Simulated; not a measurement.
Values are calculated unless marked as measured or tabulated.
Species: Gd VII. Configuration: [Kr] 4d10 4f6 5s2 5p4.

Level of theory: Dirac Kohn-Sham, PBE, spin-unpolarised, spherical densities, finite nucleus; open shells fill j = l - 1/2 first; Fermi nuclear charge, rms radius 5.1569 fm (a radial shooting solver on a logarithmic mesh with Libxc functionals).

Energy parts (Ry):
total: -22540.8661
kinetic: 24579.4072
electron-nucleus: -55032.3467
Hartree: 8406.2811
exchange-correlation: -494.2077

Orbitals (lengths in bohr, moments of r in powers of bohr):
| orbital | occ. | eigenvalue (Ry) | <r^4> | <r^2> |
|---|---|---|---|---|
| 1s1/2 | 2 | -3683.995 | 1.141e-06 | 0.0006550 |
| 2s1/2 | 2 | -612.9523 | 0.0001809 | 0.01022 |
| 2p1/2 | 2 | -582.3650 | 0.0001119 | 0.007417 |
| 2p3/2 | 4 | -531.2219 | 0.0001470 | 0.008652 |
| 3s1/2 | 2 | -140.5221 | 0.007027 | 0.06815 |
| 3p1/2 | 2 | -127.2577 | 0.006389 | 0.06348 |
| 3p3/2 | 4 | -116.7664 | 0.007833 | 0.07055 |
| 3d3/2 | 4 | -93.84859 | 0.005672 | 0.05633 |
| 3d5/2 | 6 | -91.56305 | 0.006042 | 0.05830 |
| 4s1/2 | 2 | -32.99806 | 0.1716 | 0.3438 |
| 4p1/2 | 2 | -27.82586 | 0.1946 | 0.3612 |
| 4p3/2 | 4 | -25.47842 | 0.2374 | 0.3991 |
| 4d3/2 | 4 | -16.94386 | 0.3316 | 0.4538 |
| 4d5/2 | 6 | -16.51649 | 0.3530 | 0.4683 |
| 5s1/2 | 2 | -8.94949 | 4.469 | 1.774 |
| 5p1/2 | 2 | -7.38379 | 6.281 | 2.087 |
| 5p3/2 | 2 | -6.97588 | 7.519 | 2.288 |
| 4f5/2 | 6 | -6.38379 | 1.176 | 0.7407 |
| 4f7/2 | 0 | -6.32138 | 1.218 | 0.7540 |
| 5d3/2 | 0 | -4.70081 | 17.17 | 3.409 |
| 5d5/2 | 0 | -4.64373 | 17.98 | 3.492 |
| 6s1/2 | 0 | -3.83590 | 68.73 | 7.123 |

The highest occupied level is 4f5/2 at -86.856 eV. Summed over all electrons, <r^2> = 25.56 bohr^2, which gives a Langevin (diamagnetic) susceptibility term of -20.2 x 10^-6 cm^3/mol.

Cost: the calculation behind this needed 0.16 s on one thread (processor not recorded).
